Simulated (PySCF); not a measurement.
Finite-field polarisability of Ge²⁺ (germanium, charge +2)

[Ar] 3d10 4s2, closed-shell 1S. Computed with PySCF 2.14 in def2-TZVPPD, with the non-relativistic Hamiltonian (point nucleus). Frozen: [Ar] 3d10. Energy changes in a uniform field (μhartree):

| axis | F (au) | HF | MP2 | CCSD | CCSD(T) |
| --- | --- | --- | --- | --- | --- |
| x | 0.004 | -100.261 | -97.313 | -95.485 | -95.485 |
| x | 0.008 | -401.086 | -389.296 | -381.986 | -381.986 |

(1) Derive α along x at CCSD(T) from the two fields.

(2) And the mean polarisability at each level?

Answers

(1) With ΔE = −αF²/2 − γF⁴/24, α = −(16 ΔE(F) − ΔE(2F))/(6F²) = 11.94 bohr³.

(2) HF 12.53, MP2 12.16, CCSD 11.94, CCSD(T) 11.94 bohr³.
